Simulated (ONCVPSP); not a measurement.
## actinium (Ac): ONCV pseudisation with PBE, scalar-relativistic reference atom.

ONCVPSP 4.0.1 input, shortened (lines: element, Z, core and valence counts, functional; n l f; lmax; l rc ep ncon nbas qcut; lloc lpopt rc5 dvloc0; l nproj debl; icmod fcfact rcfact), PBE, scalar-relativistic:

```
  Ac 89.00   13    4        4      upf
    1    0    2.00
    2    0    2.00
    2    1    6.00
    3    0    2.00
    3    1    6.00
    3    2   10.00
    4    0    2.00
    4    1    6.00
    4    2   10.00
    4    3   14.00
    5    0    2.00
    5    1    6.00
    5    2   10.00
    6    0    2.00
    6    1    6.00
    6    2    1.00
    7    0    1.50
    3
    0    2.85    0.00    4    7    4.90
    1    2.25    0.00    4    7    3.90
    2    4.00    0.00    4    9    4.50
    3    3.50    0.46    5    8    3.60
    4    5    1.95   -1.00
    0    2    2.70
    1    3    0.60
    2    2    2.30
    3    1    2.90
    3    3.50    1.25
```

In the p channel the program set the typed energies aside and used -0.841, 0.250, 0.850 Ha. In the f channel the program set the typed energies aside and used -0.097 Ha.

All-electron outer shells of the reference configuration (PBE, scalar-relativistic, ld1.x):

```tsv
shell	level (eV)	outermost node (bohr)	outermost maximum (bohr)
6s	-43.35	0.84	1.45
6p	-22.87	0.95	1.75
7s	-6.24	1.90	3.67
6d	-4.75	1.17	2.62
```

Calculated quality:

- Cutoffs needed: 13 Ha and 27 Ha (the cutoffs (Ha) at which the residual kinetic energy of the hardest occupied pseudo-wave falls to 1 and 0.1 mHa per electron)
- Ghost test: no bound ghost flagged; GHOST(+) flagged for s at 27.9 eV, p at 191.6 eV
- Largest excitation error: -7.1 meV (all-electron minus pseudo) for 6s2 6p6 6d1 7s0, out of 4 test configurations
- rms error of d²Exc/dni dnj: 4.16 mHa without and 0.58 mHa with the model core

Generation and tests took about 6.2 s on one core of a shared server CPU.
